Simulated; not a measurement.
The gradient vanishes at this geometry of [GeH2(OH)]−.

```xyz
5

Ge    -0.2771     0.0000    -0.5212
O     -0.0677     0.0000     1.5508
H     -0.9977     0.0000     1.8468
H      0.0014     0.0000    -2.4040
H      1.3413     0.0000    -0.4724
```
Charge -1, spin multiplicity 1.

**Question.** Is this stationary point a minimum or a saddle point for PBE-D3(BJ)/def2-TZVPD, restricted? Give the evidence from the Hessian.

**Answer.** First-order saddle, 820i cm⁻¹. Vibrational wavenumbers (cm⁻¹): 820i, 286, 438, 576, 682, 888, 978, 1763, 3653. The lowest imaginary mode moves mainly H4. Stepping along it and relaxing lowers the energy by 44.1 kcal/mol: it rearranges (formed Ge1–H4), and the centre is pyramidal, angles summing to 284°, SMILES [OH][GeH2-] (that point against this one: Ge–H 1.64 against 1.62/1.90 Å; Ge–O 1.94 against 2.08 Å; sorted bond angles differing by up to 69°), and the point group is then Cs (minimum). The finite-difference Hessian keeps the D3 coordination weights fixed. Another start of this set ends 0.37 kcal/mol lower than the final point (pyramidal, angles summing to 284°; that end against this one: another conformation, H–Ge–O–H torsions 45° against 134/135°; Cs).
